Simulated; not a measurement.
Be(SMe)2 (C2H6BeS2). Total charge 0; triplet. Geometry PBE-D4/def2-SVP, that of the neutral singlet; atoms count from 1.

```xyz
11

Be    0.816    0.608    0.204
S    -0.266    1.693    1.336
C    -1.154    0.417    2.341
H    -1.619   -0.359    1.706
H    -1.952    0.948    2.892
H    -0.470   -0.055    3.071
S     1.909   -0.468   -0.926
C     0.834   -0.656   -2.420
H    -0.188   -0.987   -2.157
H     1.304   -1.431   -3.054
H     0.786    0.290   -2.992
```

At PBE0-D4/def2-TZVP a singlet of charge 0 lies 4.54 eV below the triplet at the same geometry.

**Question.** Estimate the Mulliken populations from the PBE0/def2-TZVP orbitals of the program.

**Answer.** 
```csv
atom,charge (e),spin (α − β)
Be1,-0.08,0.55
S2,0.07,1.12
C3,-0.28,0.07
H4,0.14,0.04
H5,0.11,0.05
H6,0.13,0.07
S7,-0.14,0.08
C8,-0.36,0.00
H9,0.14,0.00
H10,0.15,0.00
H11,0.15,0.01
```
Mulliken values depend strongly on the basis.

**Question.** Where does the spin sit?

**Answer.** Summed by element: Be 0.55, S 1.20, C 0.06, H 0.18, of 2 unpaired in all. Largest on single atoms: S2 1.12, Be1 0.55, S7 0.08.

**Question.** And the Mayer bond orders between heavy atoms (over 0.3)?

**Answer.** Be1–S2 1.35 (1.90 Å); Be1–S7 1.23 (1.90 Å); S2–C3 0.66 (1.85 Å); S7–C8 1.00 (1.85 Å).
